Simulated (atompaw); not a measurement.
**Building the PAW (atompaw) potential for tantalum (PBEsol, scalar-relativistic).**

atompaw 4.2.0.5 input, output lines left out:

```
Ta 73
GGA-PBESOL scalarrelativistic loggrid 2001 logderivrange -3 5 201
6 6 5 4 0 0
6 0 0
6 1 0
5 2 3
0 0 0
c
c
c
c
c
v
c
c
c
c
v
c
c
v
c
2
2.85 2.25 2.40 1.85
y
1.95
n
y
2.15
n
y
1.55
n
custom polynom2 7 10 vanderbiltortho sinc
bessel
2.85
2.85
2.60
2.85
2.85
2.85
```

All-electron outer shells of the reference configuration (PBEsol, scalar-relativistic, ld1.x):

```tsv
shell	level (eV)	outermost node (bohr)	outermost maximum (bohr)
4f	-40.30	–	0.44
6s	-18.37	1.31	2.55
5d	-18.32	0.65	1.54
6p	-12.40	1.56	3.23
```

Calculated quality:

```
Cutoffs needed                                           : 21 Ry and 40 Ry (the cutoffs (Ry, on a coarse ladder) from which the occupation-weighted sum of valence levels, in a spherical-Bessel basis at the reference potential, stays within 10 and 1 mRy of its value at 400 Ry)
Ghost test                                               : no extra level below or beside the all-electron valence levels (s, p, d, f tested) (spherical-Bessel basis up to 400 Ry, 20 bohr box)
Lowest eigenvalue of the overlap operator                : 0.79 (s channel)
Overlap eigenvalues printed by atompaw (projector basis) : 0.0464, 0.53, 1.2, 7.93, 53.8, 3.24e+04
Share of each valence orbital outside the PAW sphere     : 6s 47 %, 6p 74 %, 5d 14 %
```

Generation and tests took about 9 s on one core of a shared server CPU.
